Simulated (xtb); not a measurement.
The aim was a calculation of H5B3N3 (SMILES B1[N]BNBN1), doublet, geometry from GFN2-xTB, atoms displaced at random by about 0.06 Å a coordinate with xtb with GFN2-xTB.

The xtb input:
```
$ xtb mol.xyz --gfn 2 --chrg 0 --uhf 1 --opt --iterations 3 --json

# file mol.xyz
11

B     -0.98871373     1.12558239     0.26939825
N     -1.41388022    -0.11623795     0.16246145
B     -0.68392547    -1.31343571    -0.26274266
N      0.81422773    -1.13428147    -0.30197806
B      1.28779173     0.17365147    -0.02074280
N      0.37811321     1.36360576     0.24037807
H     -1.53053784     2.04891002     0.53169660
H     -1.28338528    -2.29070560    -0.57187518
H      1.26580028    -1.87259942    -0.47854384
H      2.55267599     0.17012502     0.01241001
H      0.94384064     2.18617096     0.55912236
```

It wrote (shortened):

```
          :  Broyden damping             0.4000000          :
          :  net charge                          0          :
          :  unpaired electrons                  1          :
          ...................................................

 iter      E             dE          RMSdq      gap      omega  full diag
   1    -15.1121863 -0.151122E+02  0.107E+01    4.76       0.0  T
   2    -15.2470847 -0.134898E+00  0.675E+00    3.47       1.0  T
   3    -15.2024310  0.446537E-01  0.292E+00    4.83       1.0  T

   *** convergence criteria cannot be satisfied within 3 iterations ***

         #    Occupation            Energy/Eh            Energy/eV
      -------------------------------------------------------------
         1        2.0000           -0.5992490             -16.3064
       ...           ...                  ...                  ...
         9        2.0000           -0.4627765             -12.5928
        10        2.0000           -0.4451867             -12.1141
        11        2.0000           -0.4215581             -11.4712
        12        2.0000           -0.4136469             -11.2559
        13        2.0000           -0.4075504             -11.0900
ERROR STOP

Error termination. Backtrace:
        14        2.0000           -0.4013510             -10.9213
        15        1.0000           -0.3730416             -10.1510 (HOMO)
        16                         -0.1955905              -5.3223 (LUMO)
        17                         -0.1713580              -4.6629
        18                         -0.0940301              -2.5587
        19                          0.0414331               1.1275
        20                          0.1388975               3.7796
       ...                                ...                  ...
        29                          0.7316182              19.9083
      -------------------------------------------------------------
                  HL-Gap            0.1774512 Eh            4.8287 eV
             Fermi-level           -0.3357558 Eh           -9.1364 eV

########################################################################
[ERROR] Program stopped due to fatal error
-3- Single point calculation terminated
-2- xtb_calculator_singlepoint: Electronic structure method terminated
-1- scf: Self consistent charge iterator did not converge
########################################################################

abnormal termination of xtb
```

What went wrong, and how is it mended?

--iterations 3 is too few SCF cycles. The run doesn't converge: `-1- scf: Self consistent charge iterator did not converge`. Mend: leave the default.
```diff
-$ xtb mol.xyz --gfn 2 --chrg 0 --uhf 1 --opt --iterations 3 --json
+$ xtb mol.xyz --gfn 2 --chrg 0 --uhf 1 --opt --json
```
The mended run converges to -15.12437 Eh.
